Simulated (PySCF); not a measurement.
C5H12Si.
Atom-mapped SMILES: `[CH3:1][C@H:2]1[CH2:3][C@H:4]([SiH3:5])[CH2:6]1` (hydrogens: H7, H8, H9 on C1; H10 on C2; H11, H12 on C3; H13 on C4; H14, H15, H16 on Si5; H17, H18 on C6)

The same species was optimised twice, with GFN2-xTB and with PBE0-D3(BJ)/def2-SVP (PySCF), and the same property calculations (PySCF, gas phase) were run on both structures.

| coordinate | GFN2-xTB | PBE0-D3(BJ)/def2-SVP | change |
| --- | --- | --- | --- |
| C4–Si5 (Å) | 1.897 | 1.884 | -0.013 |
| C3–C4 (Å) | 1.541 | 1.550 | +0.009 |
| C4–C6 (Å) | 1.541 | 1.550 | +0.009 |
| C1–C2 (Å) | 1.518 | 1.512 | -0.006 |
| C2–C6 (Å) | 1.537 | 1.543 | +0.006 |
| C2–C3 (Å) | 1.537 | 1.543 | +0.006 |
| C1–C2–C6 (°) | 117.0 | 119.1 | +2.1 |
| C1–C2–C3 (°) | 116.9 | 119.0 | +2.1 |
| C3–C4–C6 (°) | 89.1 | 88.2 | -0.9 |
| C3–C2–C6 (°) | 89.4 | 88.7 | -0.7 |
| C2–C6–C4 (°) | 89.4 | 89.0 | -0.4 |
| C2–C3–C4 (°) | 89.4 | 89.0 | -0.4 |
| C3–C4–Si5 (°) | 114.7 | 114.7 | 0.0 |
| Si5–C4–C6 (°) | 114.7 | 114.7 | 0.0 |

Rotational constants: A = 7251, B = 1511, C = 1430 MHz (GFN2-xTB) against A = 6843, B = 1521, C = 1455 MHz (PBE0-D3(BJ)/def2-SVP). Point groups within 0.08 Å: Cs and Cs.

On the GFN2-xTB structure: lowest singlet, TDDFT (eV) 7.59 [CAM-B3LYP/def2-SVPD]; isotropic polarisability (au) 84.2 [CAM-B3LYP/def2-SVPD]; HOMO (eV) -9.23 [CAM-B3LYP/def2-SVPD]; LUMO (eV) 1.26 [CAM-B3LYP/def2-SVPD]; dipole (D) 0.68 [CAM-B3LYP/def2-SVPD]; HOMO (eV) -7.91 [PBE0/pcSseg-1]; LUMO (eV) 0.89 [PBE0/pcSseg-1]; dipole (D) 0.74 [PBE0/pcSseg-1]; GIAO shielding of C1 (ppm) 161.7 [PBE0/pcSseg-1]; GIAO shielding of C2 (ppm) 157.8 [PBE0/pcSseg-1]; GIAO shielding of C3/C6 (mean) (ppm) 154.7 [PBE0/pcSseg-1]; GIAO shielding of C4 (ppm) 178.0 [PBE0/pcSseg-1]; GIAO shielding of Si5 (ppm) 414.2 [PBE0/pcSseg-1].

Task: What do these properties become on the PBE0-D3(BJ)/def2-SVP structure?

Result: 
```tsv
property	level	on GFN2-xTB	on PBE0-D3(BJ)/def2-SVP	change
lowest singlet, TDDFT (eV)	CAM-B3LYP/def2-SVPD	7.59	7.76	+0.17
isotropic polarisability (au)	CAM-B3LYP/def2-SVPD	84.2	86.2	+2.0
HOMO (eV)	CAM-B3LYP/def2-SVPD	-9.23	-9.41	-0.18
LUMO (eV)	CAM-B3LYP/def2-SVPD	1.26	1.26	0.00
dipole (D)	CAM-B3LYP/def2-SVPD	0.68	0.90	+0.22
energy, GFN2-xTB geometry as zero (kcal/mol)	CAM-B3LYP/def2-SVPD	0.0	-1.4	-1.4
HOMO (eV)	PBE0/pcSseg-1	-7.91	-8.09	-0.18
LUMO (eV)	PBE0/pcSseg-1	0.89	0.95	+0.06
dipole (D)	PBE0/pcSseg-1	0.74	0.97	+0.23
energy, GFN2-xTB geometry as zero (kcal/mol)	PBE0/pcSseg-1	0.0	-1.5	-1.5
GIAO shielding of C1 (ppm)	PBE0/pcSseg-1	161.7	161.2	-0.5
GIAO shielding of C2 (ppm)	PBE0/pcSseg-1	157.8	154.4	-3.4
GIAO shielding of C3/C6 (mean) (ppm)	PBE0/pcSseg-1	154.7	151.3	-3.4
GIAO shielding of C4 (ppm)	PBE0/pcSseg-1	178.0	174.4	-3.6
GIAO shielding of Si5 (ppm)	PBE0/pcSseg-1	414.2	412.0	-2.2
```

The heavy atoms differ by 0.080 Å rms after alignment. Among bonds between heavy atoms C4–Si5 changes most (-0.013 Å). Changes are differences of the printed values. Neither structure is proved a minimum here.

Wall-clock times with 18 atoms in the input: PBE0/pcSseg-1 NMR shielding (2 runs), 22 to 30 s each; PBE0-D3(BJ)/def2-SVP geometry optimisation, 1.9 min; TDDFT CAM-B3LYP/def2-SVPD (2 runs), 85 s to 4 min each. They ran on one thread of Arm Neoverse N1 or Arm Neoverse V1 (where recorded). This isn't a like-for-like benchmark. Some hosts were shared with other jobs.
